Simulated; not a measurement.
Te, 52 electrons, occupied as [Kr] 4d10 5s2 5p4. Calculated with a radial shooting solver on a logarithmic mesh with Libxc functionals: scalar-relativistic Kohn-Sham, LDA (Slater exchange, Perdew-Wang correlation), spin-unpolarised, spherical densities, finite nucleus; Fermi nuclear charge, rms radius 4.7423 fm.

Normalised radial functions P(r) = r R(r), r in bohr:

| r | 3p | 3d | 4d |
|---|---|---|---|
| 0.0009679 | 0.0025 | 0.0000 | 0.0000 |
| 0.001491 | 0.0053 | 0.0000 | 0.0000 |
| 0.002315 | 0.0114 | 0.0001 | 0.0000 |
| 0.003566 | 0.0245 | 0.0002 | 0.0001 |
| 0.005492 | 0.0519 | 0.0008 | 0.0003 |
| 0.008528 | 0.1097 | 0.0027 | 0.0011 |
| 0.01314 | 0.2209 | 0.0087 | 0.0035 |
| 0.02023 | 0.4184 | 0.0274 | 0.0112 |
| 0.03142 | 0.7214 | 0.0835 | 0.0340 |
| 0.04839 | 1.0308 | 0.2288 | 0.0927 |
| 0.07454 | 1.0495 | 0.5513 | 0.2206 |
| 0.1157 | 0.3199 | 1.1154 | 0.4315 |
| 0.1783 | -1.0614 | 1.7094 | 0.5961 |
| 0.2746 | -1.9354 | 1.8251 | 0.4123 |
| 0.4264 | -1.3651 | 1.1780 | -0.3006 |
| 0.6568 | -0.3896 | 0.3863 | -1.0060 |
| 1.012 | -0.0347 | 0.0489 | -1.0087 |
| 1.571 | -0.0006 | 0.0015 | -0.5005 |
| 2.42 | 0.0000 | 0.0000 | -0.1256 |
| 3.727 | 0.0000 | 0.0000 | -0.0131 |
| 5.787 | 0.0000 | 0.0000 | -0.0004 |
| 8.914 | 0.0000 | 0.0000 | 0.0000 |

3p: eigenvalue -803.47 eV, 1 radial node at r = 0.129 bohr, <r> = 0.321 bohr, 90 % of the charge inside 0.481 bohr. 3d: eigenvalue -560.30 eV, 0 radial nodes, <r> = 0.297 bohr, 90 % of the charge inside 0.467 bohr. 4d: eigenvalue -41.701 eV, 1 radial node at r = 0.364 bohr, <r> = 0.973 bohr, 90 % of the charge inside 1.49 bohr.

Timing: the run behind this took 0.14 s on one thread of Arm Neoverse N1. The host was shared with other jobs.
